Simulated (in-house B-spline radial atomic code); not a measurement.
Ionisation energies along the 24-electron series, configuration [Ar] 3d6, as differences of self-consistent energies. Dirac energy differences include first-order Breit, QED and recoil terms. NIST's values go from ground level to ground level; the uncertainty of those that are theory runs from under 0.1 % in few-electron ions to several per cent in heavy many-electron ones. Computed with an all-electron radial atomic-structure program (B-spline basis): Dirac-Hartree-Fock, average of the configuration, finite nuclei.

| ion | configuration after | ionisation energy (eV) | IE/(q+1)² (eV) | Breit and QED recoil part (eV) | tabulated value (eV) | tabulated kind | computed minus tabulated (eV) |
| --- | --- | --- | --- | --- | --- | --- | --- |
| Re51+ | [Ar] 3d5 | 4774.5 | 1.7657 | -3.4644 | 4745 | tabulated theory | 30 |
| Os52+ | [Ar] 3d5 | 4948.8 | 1.7618 | -3.6613 | 4917 | tabulated theory | 32 |
| Ir53+ | [Ar] 3d5 | 5126.2 | 1.7579 | -3.8655 | 5092 | tabulated theory | 34 |
| Pt54+ | [Ar] 3d5 | 5306.7 | 1.7543 | -4.0771 | 5270 | tabulated theory | 37 |
| Au55+ | [Ar] 3d5 | 5490.4 | 1.7508 | -4.2963 | 5452 | tabulated theory | 38 |
| Hg56+ | [Ar] 3d5 | 5677.3 | 1.7474 | -4.5232 | 5636 | tabulated theory | 41 |
| Tl57+ | [Ar] 3d5 | 5867.3 | 1.7441 | -4.7579 | 5824 | tabulated theory | 43 |
| Pb58+ | [Ar] 3d5 | 6060.5 | 1.741 | -5.0006 | 6015 | tabulated theory | 45 |
| Bi59+ | [Ar] 3d5 | ? | ? | ? | ? | tabulated theory | ? |
| Po60+ | [Ar] 3d5 | 6456.4 | 1.7351 | -5.5106 | 6405 | tabulated theory | 51 |
| At61+ | [Ar] 3d5 | 6659.1 | 1.7323 | -5.7782 | 6604 | tabulated theory | 55 |
| Rn62+ | [Ar] 3d5 | 6865.1 | 1.7297 | -6.0542 | 6807 | tabulated theory | 58 |
| Fr63+ | [Ar] 3d5 | ? | ? | ? | ? | tabulated theory | ? |
| Ra64+ | [Ar] 3d5 | 7286.5 | 1.7246 | -6.6327 | 7222 | tabulated theory | 64 |
| Ac65+ | [Ar] 3d5 | 7502.0 | 1.7222 | -6.9353 | 7430 | tabulated theory | 72 |
| Th66+ | [Ar] 3d5 | 7720.8 | 1.7199 | -7.2472 | 7650 | tabulated theory | 71 |
| Pa67+ | [Ar] 3d5 | ? | ? | ? | ? | tabulated theory | ? |
| U68+ | [Ar] 3d5 | 8167.9 | 1.7156 | -7.8989 | 8090 | tabulated theory | 78 |
| Np69+ | [Ar] 3d5 | 8396.3 | 1.7135 | -8.239 | 8310 | tabulated theory | 86 |
| Pu70+ | [Ar] 3d5 | 8628.0 | 1.7116 | -8.5889 | 8540 | tabulated theory | 88 |
| Am71+ | [Ar] 3d5 | 8862.9 | 1.7097 | -8.9488 | 8770 | tabulated theory | 93 |
| Cm72+ | [Ar] 3d5 | 9101.1 | 1.7078 | -9.3185 | 9000 | tabulated theory | 101 |
| Bk73+ | [Ar] 3d5 | 9342.5 | 1.7061 | -9.6985 | 9240 | tabulated theory | 102 |
| Cf74+ | [Ar] 3d5 | 9587.2 | 1.7044 | -10.089 | 9480 | tabulated theory | 107 |

Fill in the row of Bi59+.

ionisation energy (eV): 6256.8; IE/(q+1)² (eV): 1.738; Breit and QED recoil part (eV): -5.2515; tabulated value (eV): 6208; computed minus tabulated (eV): 49.

Fill in the row of Fr63+.

ionisation energy (eV): 7074.2; IE/(q+1)² (eV): 1.7271; Breit and QED recoil part (eV): -6.339; tabulated value (eV): 7013; computed minus tabulated (eV): 61.

Fill in the row of Pa67+.

ionisation energy (eV): 7942.7; IE/(q+1)² (eV): 1.7177; Breit and QED recoil part (eV): -7.5683; tabulated value (eV): 7870; computed minus tabulated (eV): 73.

Where a p, d or f electron is removed, the computed value is a mean over both j, so part of the spin-orbit splitting enters the gap to the tabulated one, beside averaging over terms, missing correlation and the tabulated value's own uncertainty.

Time and hardware: 48 timed runs behind this took 0.31 to 2.3 s of wall time each (median 0.56 s), on one thread (processor not recorded).
